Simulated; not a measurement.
Values are calculated unless marked as measured or tabulated.
Co3+, configuration [Ar] 3d6. Level of theory: scalar-relativistic Kohn-Sham, BLYP, spin-unpolarised, spherical densities, point nucleus (a radial shooting solver on a logarithmic mesh with Libxc functionals).

Radial electron density D(r) = 4 pi r^2 rho(r):

```
   r/bohr * D(r) (the largest magnitude, 36.6, reaches the edge; | marks zero)
 0.002131 |*
 0.002422 |*
 0.002775 | *
 0.003179 | *
 0.003613 |  *
  0.00414 |   *
 0.004705 |    *
  0.00539 |     *
 0.006176 |      *
 0.007019 |        *
 0.008042 |          *
 0.009213 |             *
  0.01047 |                *
    0.012 |                   *
  0.01374 |                       *
  0.01562 |                           *
   0.0179 |                               *
  0.02034 |                                   *
   0.0233 |                                       *
   0.0267 |                                           *
  0.03035 |                                              *
  0.03477 |                                                *
  0.03983 |                                                *
  0.04527 |                                               *
  0.05186 |                                             *
  0.05942 |                                           *
  0.06753 |                                        *
  0.07737 |                                      *
  0.08794 |                                      *
   0.1007 |                                       *
   0.1154 |                                           *
   0.1312 |                                               *
   0.1503 |                                                    *
   0.1722 |                                                      *
   0.1957 |                                                     *
   0.2242 |                                                 *
   0.2548 |                                          *
    0.292 |                                 *
   0.3345 |                          *
   0.3802 |                     *
   0.4356 |                     *
    0.499 |                       *
   0.5672 |                         *
   0.6498 |                           *
   0.7444 |                         *
   0.8461 |                      *
   0.9694 |                 *
    1.102 |            *
    1.262 |       *
    1.446 |    *
    1.644 |  *
    1.883 |*
    2.157 |*
    2.452 *
    2.809 *
    3.218 *
    3.658 *
    4.191 *
    4.763 *
```

D(r) has 3 maxima, at r = 0.0392, 0.179, 0.655 bohr, and minima at 0.0852, 0.418 bohr, inside which lie 2.11, 10.72 electrons.

Timing: the calculation behind this took 0.06 s (wall time) on one thread (processor not recorded).
